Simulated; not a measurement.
Cr5+, configuration [Ar] 3d1 (the NIST ground configuration). All-electron calculation, Dirac Kohn-Sham, XLYP, spin-unpolarised, spherical densities, finite nucleus; open shells are shared between the two j in proportion to 2j + 1; Fermi nuclear charge, rms radius 3.6452 fm. Program: a radial shooting solver on a logarithmic mesh with Libxc functionals.

X-ray form factor f0, the Fourier transform of the density (f0(0) = 19):

sin(theta)/lambda (1/angstrom)  f0 (electrons)
0.05                                    18.833
0.1                                     18.349
0.15                                    17.593
0.2                                     16.628
0.25                                    15.532
0.3                                     14.378
0.4                                     12.144
0.5                                     10.269
0.6                                      8.857
0.8                                      7.147
1                                        6.181
1.25                                     5.205
1.5                                      4.269
2                                        2.761

Timing: the run behind this needed 0.09 s of wall time on one thread (processor not recorded).
